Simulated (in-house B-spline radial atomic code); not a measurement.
Response of the polonium ion Po⁴⁺ as one setting changes: the share of exact exchange in a PBE hybrid. A dash marks a strongly mixed or unbound state. Computed with an all-electron radial atomic-structure program (B-spline basis): linear response of the closed shell [Xe] 4f14 5d10 6s2 with the functional's adiabatic kernel; scalar-relativistic (spin-free one-electron X2C), finite nucleus, no spin-orbit coupling, no double excitations, S, P, D and F terms only; shells from n = 4 respond. Only terms of natural parity with L up to 3 were computed.

Spin-orbit coupling is strong here, so these LS terms don't match observed levels.

| share of exact exchange in a PBE hybrid | lowest 1P (eV) | lowest 3P, Tamm-Dancoff (eV) | minus highest occupied level (eV) | α (bohr³) |
| --- | --- | --- | --- | --- |
| 0 | 6s → 6p 16.325 | 6s → 6p 13.319 | 53.74 | 7.317 |
| 0.1 | ? | ? | ? | ? |
| 0.2 | ? | ? | ? | ? |
| 0.3 | 6s → 6p 15.980 | 6s → 6p 12.870 | 55.03 | 7.577 |
| 0.4 | 6s → 6p 15.860 | 6s → 6p 12.719 | 55.46 | 7.671 |
| 0.5 | 6s → 6p 15.739 | 6s → 6p 12.569 | 55.89 | 7.769 |
| 0.6 | 6s → 6p 15.615 | 6s → 6p 12.417 | 56.31 | 7.87 |
| 0.7 | 6s → 6p 15.488 | 6s → 6p 12.266 | 56.73 | 7.977 |
| 0.8 | 6s → 6p 15.359 | 6s → 6p 12.113 | 57.15 | 8.087 |
| 0.9 | 6s → 6p 15.228 | 6s → 6p 11.961 | 57.57 | 8.203 |
| 1 | 6s → 6p 15.095 | 6s → 6p 11.808 | 57.99 | 8.323 |

(1) What belongs in the row for 0.1?

(2) What belongs in the row for 0.2?

Answers

(1) lowest 1P (eV): 6s → 6p 16.212; lowest 3P, Tamm-Dancoff (eV): 6s → 6p 13.170; minus highest occupied level (eV): 54.17; α (bohr³): 7.4.

(2) lowest 1P (eV): 6s → 6p 16.097; lowest 3P, Tamm-Dancoff (eV): 6s → 6p 13.020; minus highest occupied level (eV): 54.60; α (bohr³): 7.487.

Run times: 5 timed runs behind this took 5.3 to 7.2 s of wall time each (median 7 s), on one thread of Arm Neoverse N1. The hosts were shared with other jobs, which can slow a run.
